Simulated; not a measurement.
Total energies of Be(CCH)2 (C₄H₂Be) from the program at r2SCAN-D4/def2-TZVPD, gas phase (1 Eh = 27.2114 eV = 2625.5 kJ/mol). The reference geometry is relaxed at r2SCAN-D4/def2-SVP.

```
atom   x (Å)   y (Å)   z (Å)
 Be1  -0.004   0.002   0.003
  C2   1.160   0.259   1.122
  C3   2.035   0.451   1.959
  H4   2.803   0.621   2.695
  C5  -1.165  -0.256  -1.117
  C6  -2.034  -0.452  -1.961
  H7  -2.796  -0.625  -2.701
```

```csv
state,geometry,energy (Eh)
charge 0 singlet,reference,-168.21641
charge -1 doublet,reference,-168.21364
free Be atom (singlet),–,-14.64790
free C atom (triplet),–,-37.83299
free H atom (doublet),–,-0.49993
```

(1) Work out the vertical electron affinity, to the doublet.

(2) What is the binding energy per atom against free atoms?

(1) E(charge 0 singlet) − E(charge -1 doublet) = -168.21641 − (-168.21364) = -0.00277 Eh = -0.08 eV; so near zero that its sign isn't settled.

(2) Atoms: 1 × (-14.64790) + 4 × (-37.83299) + 2 × (-0.49993) = -166.97972 Eh. Binding: -166.97972 − (-168.21641) = 1.23669 Eh = 33.65 eV, or 4.81 eV for each of 7 atoms (no zero-point energy, no counterpoise term).

At r2SCAN-D4/def2-TZVPD the highest occupied level of the charge -1 doublet lies above zero (up to 2.28 eV). Energy differences put its binding near zero (-0.08 eV; vertical, to the charge 0 singlet, at r2SCAN-D4/def2-TZVPD), which leaves it undecided.

Timing: of two timed runs behind this (r2SCAN-D4/def2-TZVPD single point; inputs of 7 atoms), the shorter took 2.1 s of wall time and the longer 12 s, on 4 threads of Arm Neoverse V2. Launch command: `dft run in.yaml --threads 4 --pin off --events-out ev --progress --plain --max-ram 3916MiB`. The hosts were shared, and the program was a development build.
